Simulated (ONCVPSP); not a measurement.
# Before and after: ONCV potential for Pu

- Element: plutonium (Pu)
- Generator: ONCVPSP 4.0.1
- Type: optimised norm-conserving Vanderbilt (ONCV)
- Functional: PBE
- Relativity: scalar-relativistic
- Frozen core: [Xe] 4f14 5d10
- Valence charge: 16
- Reference configuration: 5f6 6s2 6p6 7s0.5 (charge +1.5)
- Partial waves: 6s+7s: rc 2.00 bohr, ncon 3, nbas 6, qcut 5.1 1/bohr, 2 projectors; 6p: rc 2.15 bohr, ncon 3, nbas 6, qcut 5 1/bohr, 2 projectors, debl 0.5 Ha; d scattering state at 0.02 Ha: rc 1.70 bohr, ncon 4, nbas 8, qcut 6.4 1/bohr, 3 projectors, debl 2.7 Ha; 5f: rc 1.35 bohr, ncon 4, nbas 9, qcut 11.8 1/bohr, 2 projectors, debl 3.4 Ha
- Local potential: polynomial inside 1.20 bohr (lpopt 4, dvloc0 0 Ha)
- Core correction: Teter function, fcfact 5, rcfact 1.35

In the p channel the program set the typed energies aside and used -1.178, 0.250 Ha. In the d channel the program set the typed energies aside and used 0.050, 2.750, 5.450 Ha.

Change: f: qcut 10.

Cutoffs: the cutoffs (Ha) at which the residual kinetic energy of the hardest occupied pseudo-wave falls to 1 and 0.1 mHa per electron; they do not see the model core or the augmentation charge, which bear on the density cutoff. Errors are all-electron minus pseudo energies relative to the spin-unpolarised reference configuration.

What does the change do?

The potential gets neither clearly harder nor softer (55 Ha and 62 Ha → 47 Ha and 98 Ha); both files keep a bound ghost (d, s); the errors of the 4 common tests hardly move.

```csv
quantity,base,changed
"cutoff, loose",55 Ha,47 Ha
"cutoff, tight",62 Ha,98 Ha
loose cutoff by channel,"s 11 Ha, p 9.2 Ha, f 55 Ha","s 11 Ha, p 9.2 Ha, f 47 Ha"
bound ghosts,"s, d","s, d"
GHOST(+) flags under 300 eV,p at 66.1 eV,p at 66.1 eV
"error for 5f6 6s2 6p6 7s2, meV [ΔE -11.48 eV]",+7.0,+7.0
"error for 5f6 6s2 6p6 7s1, meV [ΔE -5.15 eV]",+3.9,+3.9
"error for 5f6 6s2 6p6 7s0, meV [ΔE 6.57 eV]",-4.4,-4.4
"error for 5f6 6s2 6p6 6d1 7s1, meV [ΔE -8.92 eV]",-1.2,-1.0
s: phases at 2.02 bohr within 0.05 rad from the reference energy up to (Ha; the scan ends near 5),to the end of the scan,to the end of the scan
p: phases at 2.19 bohr within 0.05 rad from the reference energy up to (Ha; the scan ends near 5),1.7,1.7
d: phases at 1.72 bohr within 0.05 rad from the reference energy up to (Ha; the scan ends near 5),to the end of the scan,to the end of the scan
f: phases at 1.37 bohr within 0.05 rad from the reference energy up to (Ha; the scan ends near 5),to the end of the scan,to the end of the scan
"rms error of d²Exc/dni dnj with the model core, mHa",1.36,1.39
```

 A true bound ghost makes a file unfit for plane-wave use even where its test errors are small: the radial tests pick states by their node count and pass the ghost by.

The phases are scanned on a grid, which can step over a narrow ghost, so a range of agreement may be shorter than given.

Two timed runs behind this took 5.5 s of wall time each, on one thread (processor not recorded).
